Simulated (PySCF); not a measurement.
AlBr3, SMILES [Br][Al]([Br])[Br]. Heavy atoms are numbered as in [Al:1]([Br:2])([Br:3])[Br:4].

The structure is a stationary point at B3LYP-D3(BJ)/def2-SVP. The isomer is the one that the SMILES or the coordinates give; other isomers of the formula were not compared.

All values below come from PySCF with M06-2X/def2-TZVP.

ESP charges are fitted to the potential on shells at 1.4 to 2.0 van der Waals radii. Atomic charges (e), one atom of each kind:

| atom | Mulliken | ESP fit | meta-Löwdin | IAO |
|---|---|---|---|---|
| Al1 | 0.51 | 0.48 | 0.78 | 0.78 |
| Br2 | -0.17 | -0.16 | -0.26 | -0.26 |
